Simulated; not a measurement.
Values are calculated unless marked as measured or tabulated.
All-electron atom: Ir V in [Kr] 4d10 4f14 5s2 5p4 5d5 6p2 (not the ground configuration).

Code: a radial shooting solver on a logarithmic mesh with Libxc functionals. Model: scalar-relativistic Kohn-Sham, r2SCAN, spin-unpolarised, spherical densities, finite nucleus; meta-GGA in the generalised Kohn-Sham scheme; Fermi nuclear charge, rms radius 5.4032 fm.

Energy parts (hartree):
total: -17816.8064
kinetic: 19801.4833
electron-nucleus: -44035.8411
Hartree: 6761.4862
exchange-correlation: -343.9348

Orbitals (lengths in bohr, moments of r in powers of bohr; <r^-3> diverges for s and p1/2; r(max) is where P^2 peaks):
\begin{tabular}{lrrrrrr}
orbital & occ. & eigenvalue (hartree) & <1/r> & r(max) & <r^-3> & <r> \\ \hline
1s & 2 & -2802.735 & 92.15 & 0.01082 & - & 0.01744 \\
2s & 2 & -493.3257 & 21.61 & 0.06228 & - & 0.07360 \\
2p & 6 & -428.8598 & 19.36 & 0.05138 & 23050 & 0.06624 \\
3s & 2 & -117.6250 & 8.019 & 0.1755 & - & 0.1902 \\
3p & 6 & -98.68718 & 7.347 & 0.1744 & 5235 & 0.1912 \\
3d & 10 & -77.78875 & 6.916 & 0.1422 & 657.2 & 0.1733 \\
4s & 2 & -27.21473 & 3.414 & 0.3973 & - & 0.4233 \\
4p & 6 & -20.97592 & 3.095 & 0.4173 & 1237 & 0.4501 \\
4d & 10 & -13.26801 & 2.767 & 0.4263 & 135.1 & 0.4779 \\
5s & 2 & -5.95148 & 1.400 & 0.8850 & - & 0.9613 \\
4f & 14 & -4.70671 & 2.328 & 0.3958 & 25.19 & 0.5299 \\
5p & 4 & -4.26902 & 1.212 & 0.9869 & 215.6 & 1.089 \\
5d & 5 & -2.25684 & 0.9334 & 1.197 & 16.52 & 1.387 \\
6s & 0 & -1.75437 & 0.5966 & 2.015 & - & 2.170 \\
6p & 2 & -1.33716 & 0.5038 & 2.361 & 39.59 & 2.537 \\
6d & 0 & -0.83450 & 0.3919 & 3.086 & 3.323 & 3.308 \\
5f & 0 & -0.77608 & 0.4689 & 2.270 & 0.8840 & 2.661 \\
\end{tabular}

The highest occupied level is 6p at -36.386 eV. The configuration is held as typed, so some empty levels lie below it. The electron density at the nucleus is 1.947e+06 e/bohr^3 (large components only). Summed over all electrons, <r^2> = 42.60 bohr^2, which gives a Langevin (diamagnetic) susceptibility term of -33.7 x 10^-6 cm^3/mol.

Time and hardware: the calculation behind this needed 0.15 s on one thread of Arm Neoverse V2. The host was shared with other jobs.
